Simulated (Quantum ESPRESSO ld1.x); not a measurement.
The platinum ion Pt4+, 74 electrons, occupied as [Xe] 4f14 5d6 (the NIST ground configuration). Calculated with ld1.x of Quantum ESPRESSO 7.5: Dirac Kohn-Sham, revPBE, spin-unpolarised, spherical densities, point nucleus; open shells fill j = l - 1/2 first.

Normalised radial functions P(r) = r R(r) (large component), r in bohr:

```
   r/bohr * 4f5/2, o 4f7/2, + 5p3/2 (the largest magnitude, 1.43, reaches the edge; | marks zero, & curves that meet)
 0.001301                             &
 0.001735                             &
 0.002296                             &
 0.003062                             &
 0.004051                             &
  0.00536                             &+
  0.00715                             &+
  0.00946                             &+
  0.01252                             & +
  0.01669                             &  +
  0.02209                             &   +
  0.02923                             &    +
  0.03898                             &    +
  0.05158                             |&  +
  0.06879                             | &
  0.09102                          +  |  o*
   0.1204                      +      |      &
   0.1606                      +      |           &
   0.2125                            +|                 &
   0.2812                             |       +               &
    0.375                             |          +               &
   0.4962                             |   +                    &
   0.6566                   +         |                  &
   0.8757         +                   |           &
    1.159         +                   |     &
    1.545                 +           | &
    2.045                        +    |&
    2.706                            +&
    3.608                             &
    4.775                             &
```

4f5/2: eigenvalue -122.62 eV, 0 radial nodes, <r> = 0.512 bohr, 90 % of the charge inside 0.825 bohr. 4f7/2: eigenvalue -119.16 eV, 0 radial nodes, <r> = 0.519 bohr, 90 % of the charge inside 0.837 bohr. 5p3/2: eigenvalue -101.36 eV, 3 radial nodes at r = 0.0764, 0.219, 0.538 bohr, <r> = 1.11 bohr, 90 % of the charge inside 1.61 bohr.

Cost: the calculation behind this needed 1.4 s on one thread (processor not recorded).
